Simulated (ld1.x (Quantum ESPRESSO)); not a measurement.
**Fr: PAW pseudisation with PBE, scalar-relativistic reference atom.**

* Element: Fr (Z = 87)
* Generator: ld1.x (Quantum ESPRESSO) 7.5
* Type: PAW
* Functional: PBE
* Relativity: scalar-relativistic
* Frozen core: [Xe] 4f14 5d10 6s2
* Valence charge: 7
* Reference configuration: 6p6 7s1 7p0
* Partial waves: 7s (bound): rcut 3.45, rcutus 3.85 bohr; 7s channel at 0.3 Ry: rcut 3.45, rcutus 3.85 bohr; 6p (bound): rcut 3.30, rcutus 3.90 bohr; 7p (bound, empty): rcut 3.30, rcutus 3.90 bohr; 6d channel at 0.1 Ry: rcut 2.40, rcutus 3.20 bohr
* Local potential: all-electron potential smoothed inside 3.30 bohr (lloc = -1)
* Core correction: Bessel-smoothed model core, default radius (core density twice the valence density)
* Augmentation charge: PSQ, inside the norm-conserving radii

Task: Does this generation succeed?

Result: No. ld1.x (Quantum ESPRESSO) 7.5 stopped with "run_pseudo: Errors in PS-KS equation": the pseudo-atom solver did not find the valence states with the expected number of nodes, which is the usual sign of a ghost state. Before that it printed "Warning: n=1, l=0 expected 0 nodes, found 1".

The calculation behind this lasted 1.1 s of wall time on one thread (processor not recorded).
